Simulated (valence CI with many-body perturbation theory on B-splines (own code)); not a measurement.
## Level structure of Cf LX

Level of theory: valence CI with perturbative core correlation (CI+MBPT): three valence electrons over a frozen Dirac-Fock core [Kr], radial functions for each j: 9 s, 9 p, 10 d, 8 f, 5 g, 3 h, 1 i, with the one-electron correlation potential Σ1 (screened to all orders), the two-electron term Σ2, the three-electron term Σ3, Breit, model QED; selected single and double excitations, second order for the rest (own B-spline code, finite nucleus).

The last digits are not significant, and no measured levels were compared; by estimate large intervals hold to a few tenths of a per cent, small ones and those within an open d or f shell to about a per cent. The list stops below the first excitations out of the core. Only levels of the ground parity were solved; by the run's estimate the other parity begins above the list, which can be wrong where configurations are misplaced.

Levels 1 to 16 of 16, with energies above the lowest level, (4d3/2^3) J=3/2. "Leading %" is the weight of the configuration and term that name the level; weights of strongly mixed levels are sums over their largest components and can fall short. In the jj column 3d3/2^4 stands for four electrons in 3d with j = 3/2. Lifetimes count E1, E2, E3, M1 and M2 decay at the calculated energies, and are blank where another channel may lead or the interval is too uncertain; long ones can be off by a factor of two.

```tsv
No.	Configuration	Term	J	E (cm⁻¹)	Leading %	Second component	g	Lifetime	Leading jj
1	4d3	2D	3/2	0	43	39 % 4d3 4F	0.755		4d3/2^3 (100 %)
2	4d3	4F	5/2	616700	78	19 % 4d3 2D	1.060	198 ns	4d3/2^2 4d5/2 (100 %)
3	4d3	4P	3/2	641900	38	34 % 4d3 4F	1.152	255 ns	4d3/2^2 4d5/2 (100 %)
4	4d3	2H	9/2	665490	50	40 % 4d3 2G	1.023		4d3/2^2 4d5/2 (100 %)
5	4d3	2G	7/2	667820	51	25 % 4d3 4F	1.029	146 μs	4d3/2^2 4d5/2 (99 %)
6	4d3	4P	1/2	668500	56	44 % 4d3 2P	1.773	687 ns	4d3/2^2 4d5/2 (100 %)
7	4d3	2D	5/2	781500	52	25 % 4d3 2F	1.201	3.00 μs	4d3/2^2 4d5/2 (99 %)
8	4d3	4F	7/2	1273900	73	25 % 4d3 2G	1.139	118 ns	4d3/2 4d5/2^2 (100 %)
9	4d3	4F	9/2	1299700	48	40 % 4d3 2H	1.128	199 ns	4d3/2 4d5/2^2 (100 %)
10	4d3	4P	3/2	1319000	40	36 % 4d3 2D	1.093	109 ns	4d3/2 4d5/2^2 (100 %)
11	4d3	2P	1/2	1333800	56	44 % 4d3 4P	1.547	160 ns	4d3/2 4d5/2^2 (100 %)
12	4d3	4P	5/2	1334500	48	30 % 4d3 2D	1.334	186 ns	4d3/2 4d5/2^2 (99 %)
13	4d3	2H	11/2	1343700	100		1.082	528 ns	4d3/2 4d5/2^2 (100 %)
14	4d3	2F	7/2	1382300	74	24 % 4d3 2G	1.074	416 ns	4d3/2 4d5/2^2 (100 %)
15	4d3	2F	5/2	1384200	45	42 % 4d3 2D	1.070	321 ns	4d3/2 4d5/2^2 (99 %)
16	4d3	2D	3/2	1479300	85	11 % 4d3 2P	0.848	249 ns	4d3/2 4d5/2^2 (99 %)
```

The ionisation energy to 4d2 3F_2 of the next ion comes out as 3829.7 eV (NIST: 3828 ± 7 eV (theoretical)). All 16 levels together are meant to be complete up to 1632400 cm⁻¹.

Time and hardware: the calculation behind this took 41 s (wall time) on one thread of Intel Xeon 6975P-C (Granite Rapids). The host was shared, so the time is rough.
